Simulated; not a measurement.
These are frozen-core CCSD(T)/def2-SVP // B3LYP-D3(BJ)/def2-SVP values and carry that method's errors. The restricted HF reference is unstable towards unrestricted orbitals.

Input:
```yaml
crystal:
  periodic: [false, false, false]
  atoms:
    - { symbol: Si, position_ang: [-1.07559, 0.568672, -0.368528] }
    - { symbol: Si, position_ang: [-1.237298, -1.291603, -2.543258] }
    - { symbol: Si, position_ang: [-3.581052, 0.097692, -1.679494] }
    - { symbol: Si, position_ang: [-2.433405, -1.932378, -0.026902] }
    - { symbol: O, position_ang: [-0.363029, -0.123396, -1.72485] }
    - { symbol: O, position_ang: [-2.547705, 1.171721, -0.914938] }
    - { symbol: O, position_ang: [-1.481889, -0.72239, 0.62847] }
    - { symbol: O, position_ang: [-3.810031, -1.158436, -0.592777] }
    - { symbol: O, position_ang: [-1.62094, -2.453933, -1.397587] }
    - { symbol: O, position_ang: [-2.69395, -0.560478, -2.940847] }
    - { symbol: H, position_ang: [-0.532474, -1.837362, -3.705064] }
    - { symbol: H, position_ang: [-4.834503, 0.715382, -2.117752] }
    - { symbol: H, position_ang: [-2.728135, -3.014056, 0.915149] }
    - { symbol: C, position_ang: [0.012852, 1.804934, 0.463885] }
    - { symbol: C, position_ang: [1.29516, 1.138418, 0.906011] }
    - { symbol: C, position_ang: [1.381856, 0.518214, 2.161342] }
    - { symbol: C, position_ang: [2.548588, -0.14239, 2.550953] }
    - { symbol: C, position_ang: [3.645651, -0.200482, 1.687032] }
    - { symbol: C, position_ang: [3.564589, 0.403854, 0.429492] }
    - { symbol: C, position_ang: [2.397126, 1.064033, 0.041251] }
    - { symbol: H, position_ang: [-0.540736, 2.228752, 1.316758] }
    - { symbol: H, position_ang: [0.203994, 2.625499, -0.245736] }
    - { symbol: H, position_ang: [0.522409, 0.548875, 2.835798] }
    - { symbol: H, position_ang: [2.59977, -0.615833, 3.534502] }
    - { symbol: H, position_ang: [4.55902, -0.716897, 1.99144] }
    - { symbol: H, position_ang: [4.4149, 0.360003, -0.255533] }
    - { symbol: H, position_ang: [2.334821, 1.523486, -0.948518] }
basis:
  gaussian: { orbitals: def2-SVP }
correlation:
  method: ccsd_t
```

Output:

```
Functional definition: HF
2957 factors; integrals over basis functions are off by at most 1.4e-3 eV
mean field evaluation 1: about -51022.5786 eV, gradient 7.6e1 eV
mean field evaluation 2: about -51022.5959 eV, gradient 7.6e1 eV
mean field evaluation 4: about -51034.8291 eV, gradient 6.1e0 eV
mean field evaluation 8: about -51034.9449 eV, gradient 3.3e-4 eV
mean field evaluation 16: about -51034.9273 eV, gradient 2.6e-1 eV
mean field -51034.94489586 eV, -1875.4996321947 hartree, gradient 1.7e-6 eV, S^2 0.000000; 0 other end points of the search recorded, 0 dependent functions left out; unrestricted orbitals would lower it
33 core orbitals not correlated
reference -51034.94489586 eV, -1875.4996321947 hartree; 45, 45 occupied and 226, 226 virtual orbitals, 2957 factors
second order -63.72933937 eV of doubles, -0.00000000 eV of singles
cycle   1  -63.70908781 eV  change    2.0e-2 eV  update   1.9e-1
cycle   2  -65.39900412 eV  change    -1.7e0 eV  update   5.7e-2
cycle   3  -65.80539917 eV  change   -4.1e-1 eV  update   2.7e-2
cycle   4  -65.78467149 eV  change    2.1e-2 eV  update   6.3e-3
cycle   5  -65.78498435 eV  change   -3.1e-4 eV  update   2.7e-3
cycle   6  -65.78686898 eV  change   -1.9e-3 eV  update   7.8e-4
cycle   7  -65.78658090 eV  change    2.9e-4 eV  update   2.9e-4
cycle   8  -65.78643857 eV  change    1.4e-4 eV  update   8.5e-5
cycle   9  -65.78645640 eV  change   -1.8e-5 eV  update   2.7e-5
perturbative correction -2.23926658 eV, -0.0822915288 hartree
Total energy: -51102.97061883 eV, -1877.9995314045 hartree
```

Cost: around 3 core-hours (rough).
